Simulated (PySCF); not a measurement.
## Computed structure and properties of [Lu(MeCOO)]2+

System: [Lu(MeCOO)]2+ (singlet in the valence; each metal's 4f electrons, 14 of them, lie in its core potential, out of spins and levels); start: template (Cs). Method: PySCF 2.14.0, RKS r2SCAN, Lu lcecp-1-SVP with ECP60, O def2-SVP, C def2-SVP, H def2-SVP; non-relativistic Hamiltonian with scalar-relativistic core potentials where named; density fitting; no spin-orbit coupling.

Input of the relaxation:

```python
mol = gto.M(atom='''
Lu     0.00000     0.00000    -0.70823
O      1.10000     0.00000     1.40797
O     -1.10000     0.00000     1.40797
C      0.00000     0.00000     2.03797
C      0.00000     0.00000     3.54797
H     -1.02770     0.00000     3.91127
H      0.51380    -0.89000     3.91127
H      0.51380     0.89000     3.91127''',
    basis={'Lu': 'lcecp-1-SVP', 'O': 'def2-SVP', 'C': 'def2-SVP', 'H': 'def2-SVP'},
    ecp={'Lu': 'lcecp-1-SVP'},
    charge=2, spin=0)
mf = dft.RKS(mol, xc='R2SCAN')
mf.grids.atom_grid = (50, 194)  # f atoms: unpruned, at least (60, 302)
mf = mf.density_fit()  # fitting sets: Lu AutoAux, O def2-universal-JKFIT, C def2-universal-JKFIT, H def2-universal-JKFIT
mf.conv_tol = 1e-08; mf.max_cycle = 55
mf.kernel(dm0)  # dm0: converged density of the start geometry
# quasi-Newton relaxation in Cartesian coordinates to a largest gradient under 0.00045 Eh/bohr, steps kept in the point group
```

Run from Python with OMP_NUM_THREADS=2; the lines above give its settings. Where DIIS fails, smearing, a level shift and second-order steps follow.
It took 38 s on 2 threads of Arm Neoverse V2 (shared host), from the converged density of the start.

Course of the relaxation:

```csv
step,energy above end (eV),largest force component within the symmetry (eV/Å)
0,1.3129,4.633
1,0.6305,4.167
2,0.1677,2.812
3,0.0294,1.087
4,0.0038,0.376
5,0.0001,0.033
6,0.0000,0.027
7,0.0000,0.013
```

Relaxed geometry (Cs):

```xyz
8

Lu    0.0209    0.0000   -0.4103
O     1.0837    0.0000    1.3384
O    -1.0976    0.0000    1.3099
C    -0.0192    0.0000    2.0542
C    -0.0310    0.0000    3.5045
H    -1.0525    0.0000    3.9033
H     0.5478   -0.8744    3.8638
H     0.5478    0.8744    3.8638
```

```
       contact      Å
Lu1–O2 (MeCOO)  2.046
```

On the finer grid (75, 302):

The HOMO is -18.44 eV, the LUMO is -13.70 eV and the dipole about the centre of mass is 0.90 D. The set of Mulliken populations of Lu1 outside the core potential is s 2.22, p 6.12, d 0.81, f 0.06 and the D3(BJ) dispersion energy (not in the energies) is -0.040 eV.

| atom | Mulliken (e) | Löwdin (e) | spin (e) |
| --- | --- | --- | --- |
| Lu1 | 1.80 | 1.61 | 0.00 |
| O2 | -0.33 | -0.10 | 0.00 |
| O3 | -0.33 | -0.10 | 0.00 |
| C4 | 0.37 | 0.26 | 0.00 |
| C5 | -0.02 | -0.02 | 0.00 |
| H6 | 0.16 | 0.10 | 0.00 |
| H7 | 0.18 | 0.13 | 0.00 |
| H8 | 0.18 | 0.13 | 0.00 |

The 4f levels lie in the core potential and are missing.

No frequency check is given for this geometry.

Taking off one MeCOO (charge -1, singlet; the rest: singlet) in vacuum, both parts rigid, costs 26.24 eV; the small basis without counterpoise inflates it. Most of it is the attraction of opposite charges; other ways to part are cheaper, and one spin state was tried for the rest.

Rigid scan of MeCOO along the line from its metal:

distance to the donors' midpoint (Å), energy (eV) and a bar:
```
     1.43      1.750 ##############################
     1.53      0.683 ############
     1.63      0.149 ###
     1.73      0.000 
     1.83      0.119 ##
     1.93      0.427 #######
     2.13      1.362 #######################
```

One start shape was tried, so this needn't be the lowest isomer.

An lcecp potential fixes the number of 4f electrons, so in runs with it no electron can move into or out of that shell.
